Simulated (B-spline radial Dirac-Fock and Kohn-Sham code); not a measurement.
## Auger decay of the L2 hole in Ac³⁺

System: Ac³⁺, configuration [Xe] 4f14 5d10 6s2 6p6.

Input of the calculation (task.json; shells as n, l, electrons):

```json
{"items": [{
  "Z": 89,
  "q": 3,
  "cfg": [[1, 0, 2], [2, 0, 2], [2, 1, 6], [3, 0, 2], [3, 1, 6], [3, 2, 10], [4, 0, 2], [4, 1, 6], [4, 2, 10], [4, 3, 14], [5, 0, 2], [5, 1, 6], [5, 2, 10], [6, 0, 2], [6, 1, 6]],
  "A": 227,
  "rrms": 5.6697,
  "do": ["binding", "quiet", "decay"],
  "holes": ["K", "L1", "L2", "L3", "M1", "M2", "M3", "M4", "M5", "N1", "N2", "N3", "N4", "N5", "N6", "N7"]
}]}
```

Command: `python xray_run.py task.json out`

Level of theory: a relativistic independent-particle model: LDA orbitals of the hole state, radiative multipoles to third order, Auger rates from the Coulomb interaction with a continuum orbital, Dirac-Fock energies; a radial atomic solver. Kinetic energies are configuration averages from the vacuum level; the two-hole energies are estimated from single-hole states.

```
transition  kinetic energy (eV)  width (meV)  share (%)
   L2-L3N2               2003.3          238        6.1
   L2-L3N3               2200.9         55.3        1.4
   L2-L3N4               2448.5          275        7.0
   L2-L3N5               2486.6         69.3        1.8
   L2-M1M2               9299.7          131        3.4
   L2-M2M2               9625.5          128        3.3
   L2-M2M3              10380.1          332        8.5
   L2-M2M4              10931.5          154        3.9
   L2-M2M5              11072.5          232        5.9
   L2-M3M4              11668.0          188        4.8
   L2-M4M4              12208.8          139        3.6
   L2-M4M5              12359.1          568       14.5
   L2-M2N3              13412.2         82.2        2.1
   L2-M3N2              13957.7         55.7        1.4
   L2-M4N5              14987.7          123        3.1
   L2-M5N4              15101.8         90.4        2.3
```

The listed channels hold 73 % of the non-radiative rate. Summed by principal shells, of 3.91 eV in all: LMM 50.0 %, LMN 21.2 %, LLN 17.7 %, LMO 4.0 %, LLO 3.3 %, LNN 2.1 %.
